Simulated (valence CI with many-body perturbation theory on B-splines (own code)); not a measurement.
Valence orbitals of Rn71+

Level of theory: valence CI with perturbative core correlation (CI+MBPT): five valence electrons over a frozen Dirac-Fock core [Ne], radial functions for each j: 11 s, 11 p, 10 d, 8 f, 5 g, 2 h, with the one-electron correlation potential Σ1, the two-electron term Σ2, the three-electron term Σ3, Breit, model QED; selected CI, second order for the rest, scaled by the run's own slope (own B-spline code, finite nucleus).

The last digits are not significant, and no measured levels were compared; by estimate large intervals hold to a few tenths of a per cent, small ones and those within an open d or f shell to about a per cent. Among the levels kept, up to 3200 cm⁻¹ of a level comes from second order outside the variational space, and about a tenth of that is noise between levels of different J, which matters for small intervals.

These are the spectroscopic orbitals of the CI (the correlating ones are not listed), shaped by the core and the other valence electrons. h is the expectation value of the core's Dirac-Fock operator, without the valence repulsion; Σ1 is computed up to l = 3 at one energy for each symmetry, that of its lowest orbital but kept below the first core excitation, so for empty shells it is not the orbital's own correlation shift; Breit and QED include the response of the core.

| Orbital | h (hartree) | Σ1 (cm⁻¹) | Breit (cm⁻¹) | QED (cm⁻¹) | ⟨r⟩ (bohr) |
| --- | --- | --- | --- | --- | --- |
| 3s1/2 | -378.65 | -7986 | 82749 | 72359 | 0.1517 |
| 4s1/2 | -204.97 | -2680 | 31642 | 28764 | 0.2834 |
| 5s1/2 | -128.03 | -1229 | 14960 | 14020 | 0.4576 |
| 6s1/2 | -87.443 | -670 | 8330 | 7871 | 0.6732 |
| 7s1/2 | -63.47 | -407 | 5110 | 4851 | 0.9304 |
| 8s1/2 | -48.148 | -265 | 3359 | 3198 | 1.229 |
| 3p1/2 | -371.11 | -10605 | 139285 | 8682 | 0.1418 |
| 4p1/2 | -201.84 | -3511 | 53473 | 3460 | 0.2754 |
| 5p1/2 | -126.47 | -1617 | 25404 | 1705 | 0.4511 |
| 6p1/2 | -86.554 | -884 | 14199 | 963 | 0.6682 |
| 7p1/2 | -62.917 | -538 | 8731 | 596 | 0.9269 |
| 8p1/2 | -47.782 | -352 | 5750 | 394 | 1.227 |
| 3p3/2 | -342.5 | -8195 | 69117 | 12854 | 0.1555 |
| 4p3/2 | -190.14 | -2891 | 27167 | 5218 | 0.2937 |
| 5p3/2 | -120.59 | -1368 | 15098 | 2604 | 0.4741 |
| 6p3/2 | -83.204 | -760 | 8540 | 1483 | 0.6959 |
| 7p3/2 | -60.831 | -466 | 5296 | 924 | 0.9594 |
| 8p3/2 | -46.396 | -307 | 3511 | 614 | 1.264 |
| 3d3/2 | -334.09 | -10620 | 61075 | -1393 | 0.1322 |
| 4d3/2 | -186.9 | -3043 | 22336 | -349 | 0.2729 |
| 5d3/2 | -119.01 | -1366 | 10652 | -134 | 0.4551 |
| 6d3/2 | -82.305 | -743 | 5944 | -64.9 | 0.6789 |
| 7d3/2 | -60.273 | -451 | 3660 | -36.3 | 0.9442 |
| 3d5/2 | -327.73 | -8730 | 29076 | 1806 | 0.1363 |
| 4d5/2 | -184.17 | -2483 | 10406 | 935 | 0.2779 |
| 5d5/2 | -117.6 | -1117 | 5148 | 509 | 0.4613 |
| 6d5/2 | -81.492 | -609 | 2879 | 303 | 0.6862 |
| 7d5/2 | -59.761 | -371 | 1776 | 194 | 0.9527 |
| 4f5/2 | -182.47 | -2476 | 2242 | -392 | 0.2414 |
| 5f5/2 | -116.75 | -1210 | 1535 | -202 | 0.4262 |
| 6f5/2 | -81.009 | -683 | 941 | -117 | 0.6524 |
| 7f5/2 | -59.46 | -424 | 626 | -73.1 | 0.9203 |
| 4f7/2 | -181.28 | -2274 | 735 | 234 | 0.2439 |
| 5f7/2 | -116.14 | -1102 | 497 | 118 | 0.4291 |
| 6f7/2 | -80.653 | -621 | 291 | 68.4 | 0.6558 |
| 7f7/2 | -59.236 | -385 | 193 | 43.2 | 0.9241 |
| 5g7/2 | -115.95 |  | 50.5 | -102 | 0.3770 |
| 6g7/2 | -80.545 |  | 50.1 | -60.0 | 0.6041 |
| 7g7/2 | -59.167 |  | 38.6 | -38.1 | 0.8731 |
| 5g9/2 | -115.6 |  | 12.4 | 78.2 | 0.3789 |
| 6g9/2 | -80.338 |  | 12.2 | 45.1 | 0.6062 |
| 7g9/2 | -59.037 |  | 9.0 | 28.3 | 0.8753 |
| 6h9/2 | -80.309 |  |  |  | 0.5381 |
| 6h11/2 | -80.173 |  |  |  | 0.5396 |

Among the shells of the start configuration 3s2 3p3, Σ1 is largest in size for 3p1/2, where it is 0.013 % of h.

Lowest root of each symmetry, sizes in configuration state functions:

| J | Parity | Roots | Reference | Variational | Second order | Change by selected CI (cm⁻¹) | Change by second order (cm⁻¹) |
| --- | --- | --- | --- | --- | --- | --- | --- |
| 1/2 | even | 16 | 87 | 32000 | 454716 | -20947 | -708 |
| 3/2 | even | 24 | 138 | 31993 | 1020948 | -25333 | -992 |
| 5/2 | even | 21 | 149 | 31994 | 1216177 | -25477 | -1449 |
| 7/2 | even | 13 | 118 | 31997 | 1169383 | -23593 | -1862 |
| 9/2 | even | 6 | 80 | 31993 | 867351 | -24142 | -1196 |
| 11/2 | even | 1 | 37 | 31999 | 393709 | -21498 | -525 |
| 13/2 | even | 1 | 15 | 31999 | 275922 | -26250 | -311 |
| 1/2 | odd | 18 | 94 | 31999 | 532132 | -20946 | -736 |
| 3/2 | odd | 29 | 153 | 31993 | 1089545 | -20542 | -1125 |
| 5/2 | odd | 26 | 158 | 31998 | 1381053 | -19355 | -1866 |
| 7/2 | odd | 19 | 131 | 32000 | 1339578 | -22345 | -2430 |
| 9/2 | odd | 10 | 83 | 31970 | 952525 | -21810 | -1454 |
| 11/2 | odd | 3 | 43 | 31989 | 691431 | -22251 | -785 |

Run time: the calculation behind this took 2.7 min of wall time on one thread of Arm Neoverse V2. The host was shared, so the time is rough.
